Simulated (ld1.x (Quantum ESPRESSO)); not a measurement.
**Building the PAW potential for Sc (Z = 21) (LDA (PZ), non-relativistic).**

ld1.x (Quantum ESPRESSO) 7.5 was run on this input:

```
&input
   title='Sc', zed=21., rel=0, dft='PZ', iswitch=3,
   config='[Ar] 3d1 4s1.5 4p0.5 4f-2',
   nld=4, rlderiv=4.65, eminld=-2.0, emaxld=5.0, deld=0.02
 /
 &inputp
   pseudotype=3, lpaw=.true., tm=.true., lloc=-1, rcloc=1.60,
   nlcc=.true., new_core_ps=.true.,
   which_augfun='PSQ', rmatch_augfun_nc=.true.,
   file_pseudopw='Sc.UPF', file_wfcaegen='ae.wfc', file_wfcncgen='nc.wfc', file_beta='beta', file_chi='chi', file_wfcusgen='us.wfc'
 /
8
4S  1  0   1.50   0.00  2.20  3.00  0.0
4S  1  0   0.00   4.75  2.20  3.00  0.0
4P  2  1   0.50   0.00  3.05  4.30  0.0
4P  2  1   0.00   0.50  3.05  4.30  0.0
3D  3  2   1.00   0.00  1.30  1.40  0.0
3D  3  2   0.00   3.45  1.30  1.40  0.0
4F  4  3  -2.00   0.20  3.25  3.85  0.0
4F  4  3  -2.00   0.65  3.25  3.85  0.0
 &test
   configts(1)='3d1 4s1.5 4p0.5'
 /
```

Command:

```bash
ld1.x < Sc.in > Sc.out
```

The program printed (shortened: banner, matrices, multipoles, cross overlaps and the repeated all-electron block are left out):

```
[... start of the log left out ...]

     normalization and overlap integrals

     s(1S/1S) =  1.000000  <r> =   0.0738  <r2> =    0.0073  r(max) =   0.0482
     s(2S/2S) =  1.000000  <r> =   0.3472  <r2> =    0.1426  r(max) =   0.2881
     s(2P/2P) =  1.000000  <r> =   0.3091  <r2> =    0.1180  r(max) =   0.2329
     s(3S/3S) =  1.000000  <r> =   1.0838  <r2> =    1.3568  r(max) =   0.9328
     s(3P/3P) =  1.000000  <r> =   1.1720  <r2> =    1.6219  r(max) =   0.9685
     s(3D/3D) =  1.000000  <r> =   1.7992  <r2> =    4.3965  r(max) =   1.0838
     s(4S/4S) =  1.000000  <r> =   3.6660  <r2> =   15.4692  r(max) =   3.0587
     s(4P/4P) =  1.000000  <r> =   4.9189  <r2> =   28.2554  r(max) =   3.9768

     ------------------------ End of All-electron run ------------------------

     --------------------- Generating PAW atomic setup --------------------

      Generating local potential from pseudized AE potential:
      Matching radius rcloc =   1.6000

      Local pseudo, rcloc= 1.617 Estimated cut-off energy=     9.37 Ry

      Computing core charge for nlcc:

       r > 2.02 : true rho core
      Core charge pseudized with two Bessel functions
      Integrated core pseudo-charge :   6.37
      Wfc-us  4S rcutus= 3.021  Estimated cut-off energy=     4.85 Ry
      Wfc-us  4S rcutus= 3.021  Estimated cut-off energy=     5.62 Ry
      Wfc-us  4P rcutus= 4.287  Estimated cut-off energy=     4.12 Ry

 %%%%%%%%%%%%%%%%%%%%%%%%%%%%%%%%%%%%%%%%%%%%%%%%%%%%%%%%%%%%%%%%%%%%%%%%%%%%%%
     Error in routine find_q (1):
     problem finding q
 %%%%%%%%%%%%%%%%%%%%%%%%%%%%%%%%%%%%%%%%%%%%%%%%%%%%%%%%%%%%%%%%%%%%%%%%%%%%%%

     stopping ...
```

The run stopped because no Bessel wave vectors were found that match the logarithmic derivative at the chosen radius.

The run took about 0.08 s on one core of a shared server CPU.
